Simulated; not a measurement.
Reactions of CH6BFSi (`B[SiH2]CF`).

Program: an electronic-structure code. Geometries: PBE0-D4/def2-TZVP. ΔE: electronic, gas phase. CCSD(T)/CBS adds triple-zeta CCSD(T) − MP2 to the extrapolated MP2 energy (def2 sets, frozen cores). This one scheme is used for every species, atoms too. Functionals use def2-TZVPP. Open shells (•) are unrestricted, without spin–orbit coupling. Spin–orbit coupling would lower the free atoms: a little for B, C, F, Si. Elements past krypton have def2 core potentials. Bonds to Sn are less sure, by a few kJ/mol each and by 10 to 20 or more in all where they break to atoms, as the def2 sets lack core-valence functions. Each species was taken in one conformer, which may not be the lowest.

```csv
reaction,B97M-V (eV),B2PLYP (eV),MP2/CBS(def2) (eV),LDA (SPW92) (eV),CCSD(T)/CBS(def2) (eV)
`B[SiH2]CF` → B• + C• + F• + 6 H• + Si•,34.48,34.00,34.51,38.74,34.26
`B[SiH2]CF` + `CCO` → `B[SiH2]OCC` + `CF`,-1.15,-1.14,-1.17,-0.99,-1.13
`B[SiH2]CF` + `[CH3][SnH3]` → `[BH2][SnH2][CH3]` + `FC[SiH3]`,0.07,-0.09,-0.17,0.00,-0.12
`B[SiH2]CF` + H₂ → BH₃ + `FC[SiH3]`,-0.34,-0.45,-0.40,-0.23,-0.38
`B[SiH2]CF` + `BO` → `BO[SiH2]B` + `CF`,-1.08,-1.09,-1.10,-0.88,-1.07
`B[SiH2]CF` + `CNC` → `BN(C)C` + `FC[SiH3]`,-1.88,-1.98,-2.02,-2.09,-1.94
`B[SiH2]CF` → `B[SiH2]F` + `[CH2]` (triplet),2.43,2.32,2.41,3.32,2.39
`B[SiH2]CF` + `OBF` → `B[SiH2]OBF` + `CF`,-1.12,-1.13,-1.14,-0.92,-1.11
`B[SiH2]CF` + `CC(F)[SiH3]` → `BC(C)(F)[SiH3]` + `FC[SiH3]`,-0.35,-0.33,-0.40,-0.57,-0.33
`B[SiH2]CF` + `N=CF` → `BN=CF` + `FC[SiH3]`,-1.45,-1.51,-1.47,-1.67,-1.38
```

Largest T1 diagnostic: 0.015, for `BN=CF`.

Wall-clock times of runs on species here (2 to 14 atoms): PBE0-D4/def2-TZVPP single point (21 runs), 0.05 to 6 s each; B97M-V/def2-TZVPP single point (21 runs), 0.15 to 20 s each; CCSD(T)/def2-TZVPP single point (21 runs), 0.1 s to 7.9 min each; PBE0-D4/def2-TZVP vibrational analysis (21 runs), 0.15 s to 5 min each. They ran on 2 to 4 threads of various AMD EPYC, Arm Neoverse and Intel Xeon processors (where recorded). Some hosts were shared with other jobs. The program was a development build.
